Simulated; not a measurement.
One start relaxed at several levels (unnamed code in def2-TZVP; the program runs unrestricted): disiloxane, multiplicity 3.

```xyz
9

Si     1.5542    -0.3079     0.0785
O      0.0075    -0.1398    -0.2855
Si    -1.5538     0.3031    -0.0723
H      2.0578    -0.9407    -1.1044
H      2.1439     1.0273     0.3249
H      1.6304    -1.1546     1.2850
H     -2.0951    -0.4397     1.0356
H     -2.1365    -0.0775    -1.3860
H     -1.6084     1.7298     0.1241
```
Charge 0, spin multiplicity 3.

Bonds are judged by distance (1.2 times the sum of covalent radii, 1.32 for bridging hydrogen, 1.5 where pieces are held stiffly; atoms across a flat four-ring of two O, N, S or halogen bridges, and doubly bridged s-block atoms, are not joined).

The multiplicity alone is fixed; the levels may sit in different spatial states.

```json
[
 {"level": "PBE", "first stationary point": "very flat minimum (lowest mode 9i cm⁻¹; its symmetry is not resolved)", "lowering from it (kcal/mol)": "0.0", "final structure": "separated H5OSi2 + H (closest contact H···H 3.5 Å), [H].[SiH2]O[SiH3]", "point group": "C1", "O–Si bonds (Å)": "1.657 to 1.658", "Si–H bonds (Å)": "1.492 to 1.506", "lowest mode (cm⁻¹)": "9i", "rough cost (core-s, shared machine)": "300"},
 {"level": "r2SCAN", "first stationary point": "minimum of the loosely bound pieces", "lowering from it (kcal/mol)": "0.0", "final structure": "complex of H5OSi2 + H (closest contact H···H 2.7 Å), [H].[SiH2]O[SiH3]", "point group": "C1", "O–Si bonds (Å)": "1.640 to 1.641", "Si–H bonds (Å)": "1.481 to 1.493", "lowest mode (cm⁻¹)": "33", "rough cost (core-s, shared machine)": "800"},
 {"level": "B3LYP (VWN5)", "first stationary point": "no bound minimum reached, the pieces drift apart", "lowering from it (kcal/mol)": "0.0", "final structure": "separated H5OSi2 + H (closest contact H···H 5.2 Å), [H].[SiH2]O[SiH3]", "point group": "C1", "O–Si bonds (Å)": "1.640 to 1.641", "Si–H bonds (Å)": "1.479 to 1.492", "lowest mode (cm⁻¹)": "-", "rough cost (core-s, shared machine)": "400"},
 {"level": "PBE0", "first stationary point": "not proven a minimum (small imaginary modes left: 15i cm⁻¹)", "lowering from it (kcal/mol)": "0.0", "final structure": "separated H5OSi2 + H (closest contact H···H 3.5 Å), [H].[SiH2]O[SiH3]", "point group": "C1", "O–Si bonds (Å)": "[?]", "Si–H bonds (Å)": "[?]", "lowest mode (cm⁻¹)": "15i", "rough cost (core-s, shared machine)": "400"}
]
```

Problem. Estimate the withheld PBE0 entries.

Solution. 
- PBE0, O–Si bonds (Å): 1.636 to 1.638
- PBE0, Si–H bonds (Å): 1.482 to 1.494

At the end point <S²> = 2.00. Which piece holds the spin is not read from the run. Distances between the pieces and their soft modes are only loosely converged.
PBE: At this level the state lies 90.9 kcal/mol above the end found at multiplicity 1.
r2SCAN: At this level the state lies 92.4 kcal/mol above the end found at multiplicity 1.
B3LYP (VWN5): At this level the state lies 95.5 kcal/mol above the end found at multiplicity 1.
PBE0: At this level the state lies 92.5 kcal/mol above the end found at multiplicity 1.
